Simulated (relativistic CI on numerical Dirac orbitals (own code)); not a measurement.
## Cf²⁴⁺: sensitivity of the levels to the model

Base calculation: Dirac-Coulomb-Breit CI, separate exchange-only KLI orbitals for each configuration, QED by a radiative potential, unscaled Slater integrals.

CI space (outside the closed core [Kr] 4d10 4f14): 5s²5p⁶5d⁶, 5s²5p⁶5d⁵5f, 5s²5p⁵5d⁷, 5s²5p⁶5d⁵6s, 5s²5p⁶5d⁵5g, 5s5p⁶5d⁷, 5s²5p⁵5d⁶5f, 5s²5p⁶5d⁵6p, 5s²5p⁶5d⁴5f6s, 5s²5p⁶5d⁴6s6p, 5s²5p⁵5d⁶5g, 5s5p⁶5d⁶5f, 5s²5p⁶5d⁵7s, 5s²5p⁶5d⁵8s, 5s²5p⁶5d⁴6s², 5s²5p⁶5d³5f6s², 5s²5p⁶5d³5g6s², 5s²5p⁵5d⁴5f6s², 5p⁶5d⁸, 5p⁵5d⁹, 5p⁵5d⁸5f. Double excitations out of closed p, d and f shells are left out; levels of such configurations are missing from the list, as are those of other unlisted configurations, and high levels can miss mixing partners. These lack a partner that the ground configuration has and come out too high: 5s²5p⁵5d⁶5g.

Variants: (1) one mean potential for all configurations. Shifts of the energy above 5s²5p⁶5d⁶ ³F4, in cm⁻¹, for the lowest level and the first level of each name with at least 55 % of one term (blank where a level changes its place among those of its configuration and J or its character, or is not in the variant):

| Level | Base | Δ(1) |
| --- | --- | --- |
| 5s²5p⁶5d⁶ ³F4 | 0 | 0 |
| 5s²5p⁶5d⁶ ⁵D3 | 107715 | -66 |
| 5s²5p⁶5d⁶ ³G5 | 128993 | -57 |
| 5s²5p⁶5d⁶ ³H6 | 129723 | -55 |
| 5s²5p⁶5d⁶ ³P1 | 174346 | -50 |
| 5s²5p⁶5d⁶ ³F3 | 180803 | -43 |
| 5s²5p⁶5d⁶ ⁵D2 | 231796 | -120 |
| 5s²5p⁶5d⁶ ⁵D0 | 239668 | -116 |
| 5s²5p⁶5d⁶ ³H5 | 253791 | -115 |
| 5s²5p⁶5d⁶ ¹I6 | 262013 | -112 |
| 5s²5p⁶5d⁶ ¹D2 | 351859 | -90 |
| 5s²5p⁶5d⁶ ¹S0 | 389093 | -89 |
| 5s²5p⁵5d⁷ ⁵G°6 | 1063277 | -1246 |
| 5s²5p⁵5d⁷ ³P°0 | 1082270 | -1266 |

At this charge energies of transitions that change n are usually good to better than 1 %, and those within a shell (Δn = 0) to a few per cent. Terms inside the open d or f shell come out 10 to 20 % too wide with unscaled integrals.

Ionisation energy from the two ground configurations alone: base 662.444 eV. The NIST ASD value (theoretical) is 662 eV.

LS names give the leading component of a level, which can be under half, so a name can repeat, a term be missing and a line seem to break the LS rules.

Run times: of two timed runs behind this, the shorter took 13 s of wall time and the longer 14 s, on one thread of Intel Xeon 6975P-C (Granite Rapids). The hosts were shared with other jobs, which can slow a run.
